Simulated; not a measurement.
A set of 12 reactions (substitution), with CCSD(T)/CBS values in kJ/mol:

| reaction | ΔE |
| --- | --- |
| `CCCC(CC)CC` + CH₃NH₂ → `CCNC` + `CCC(C)CC` | 19.2 |
| `C#[C][GaH][CH3]` + `[NH2][AlH][NH2]` → `C[NH][AlH][NH2]` + `C#[C][GaH2]` | 85.8 |
| `N[CH2][GeH2][SiH3]` + `NCN` → `NCNCN` + `[SiH3][GeH3]` | 25.1 |
| `C=CCF` + `CCS` → `C=CSCC` + `CF` | 3.5 |
| `C[NH][In]([CH3])[F]` + `B[NH][GeH3]` → `B[N](C)[GeH3]` + `C[NH][InH][F]` | 60.1 |
| `CCC(C)(C)C` + HI → `CC(C)(C)I` + `CC` | -12.4 |
| `C[SiH2][GaH2]` + `C=C(O)Br` → `C=C(Br)OC` + `[SiH3][GaH2]` | 76.9 |
| `[CH3][GeH2][CH]=[Se]` + `[CH3][Zn][TeH]` → `[CH3][Zn][Te]C` + `[GeH3][CH]=[Se]` | 41.4 |
| `C[Si](C)(C)C` + `C[NH][GeH]([OH])[Cl]` → `C[NH][GeH]([Cl])[O]C` + `C[SiH](C)C` | 101.3 |
| `C[Se][SiH2]S` + `CN[Si](O)(F)Cl` → `CN[Si](F)(Cl)OC` + `S[SiH2][SeH]` | 56.6 |
| `F/C=[CH]/[AlH2]` + HBr → `F/C=C/Br` + `[AlH3]` | 95.7 |
| `OC[S][GeH3]` + H₂Te → `OC[TeH]` + `[SH][GeH3]` | -10.5 |

Computed with an electronic-structure code on PBE0-D4/def2-TZVP structures; ΔE is electronic, products minus reactants. CCSD(T)/CBS is the MP2 limit (def2-TZVPP, def2-QZVPP) plus CCSD(T) − MP2 in def2-TZVPP, frozen cores. This one scheme is used for every species. Double bonds are as drawn, so ΔE can hold a change between cis and trans. Functionals use def2-TZVPP. B3LYP here is the variant with VWN-RPA as its local correlation; programs differ in this. def2 core potentials past Kr. For Br, Ga, Ge, I, In, Se, Te outer-core shells are correlated without core-valence functions, which leaves a few kJ/mol of doubt a bond. Scalar relativity is left out up to krypton. Each species was taken in one conformer, which may not be the lowest.

**Question.** Give the mean, mean absolute and largest difference (level minus CCSD(T)/CBS, kJ/mol) for: PBE-D4, r2SCAN-D4, PBE0-D4, B3LYP-D4, ωB97X-V, ωB97M-V, PBE0, B3LYP, HF/def2-TZVPP, SCS-MP2/def2-TZVPP, CCSD(T)/def2-TZVPP, MP2/def2-QZVPP, SCS-MP2/def2-QZVPP, HF/CBS(def2). (Estimate.)

**Answer.** The program gave:
```json
{"level": "PBE-D4", "mean": "-3.6", "mean absolute": "3.9", "largest": "-8.7"}
{"level": "r2SCAN-D4", "mean": "-1.4", "mean absolute": "3.0", "largest": "-5.3"}
{"level": "PBE0-D4", "mean": "-1.5", "mean absolute": "3.5", "largest": "-7.9"}
{"level": "B3LYP-D4", "mean": "-4.4", "mean absolute": "4.6", "largest": "-9.7"}
{"level": "ωB97X-V", "mean": "-2.3", "mean absolute": "6.1", "largest": "-9.9"}
{"level": "ωB97M-V", "mean": "0.0", "mean absolute": "3.7", "largest": "9.1"}
{"level": "PBE0", "mean": "-1.8", "mean absolute": "3.4", "largest": "-7.5"}
{"level": "B3LYP", "mean": "-4.7", "mean absolute": "5.5", "largest": "-11.6"}
{"level": "HF/def2-TZVPP", "mean": "-4.7", "mean absolute": "9.7", "largest": "18.8"}
{"level": "SCS-MP2/def2-TZVPP", "mean": "-1.6", "mean absolute": "1.7", "largest": "-4.7"}
{"level": "CCSD(T)/def2-TZVPP", "mean": "-0.3", "mean absolute": "3.0", "largest": "7.0"}
{"level": "MP2/def2-QZVPP", "mean": "1.5", "mean absolute": "3.7", "largest": "7.3"}
{"level": "SCS-MP2/def2-QZVPP", "mean": "-1.4", "mean absolute": "1.8", "largest": "-3.9"}
{"level": "HF/CBS(def2)", "mean": "-5.1", "mean absolute": "9.6", "largest": "18.4"}
```

The largest T1 diagnostic in the set is 0.016, for `C[NH][InH][F]` (customary mark 0.02).

CCSD(T)/CBS is a level of theory with its own doubt, and the functionals carry their triple-zeta basis error, so these figures describe this set and don't rank the functionals.

Wall times of runs on species here (2 to 26 atoms): PBE-D4/def2-TZVPP single point (48 runs), 0.3 to 14 s each on 2 to 6 threads, plus one NVIDIA H100 GPU for 8 of the runs; B3LYP-D4/def2-TZVPP single point (48 runs), 0.35 to 11 s each on 2 to 6 threads, plus one NVIDIA H100 GPU for 8 of the runs; B97M-V/def2-TZVPP single point (37 runs), 0.9 to 17 s each on 2 to 6 threads, plus one NVIDIA H100 GPU for 4 of the runs; wB97M-V/def2-TZVPP single point (48 runs), 0.95 to 22 s each on 2 to 6 threads, plus one NVIDIA H100 GPU for 8 of the runs; CCSD(T)/def2-TZVPP single point (46 runs), 0.75 s to 6.9 min each on 2 to 6 threads, plus one NVIDIA H100 GPU for 12 of the runs; PBE0-D4/def2-TZVP vibrational analysis (34 runs), 1.5 s to 4.1 min each on 2 to 4 threads, plus one NVIDIA H100 GPU for 3 of the runs. They ran on various AMD EPYC, Arm Neoverse and Intel Xeon processors (where recorded). Some hosts and some GPUs were shared with other jobs. The program was a development build.
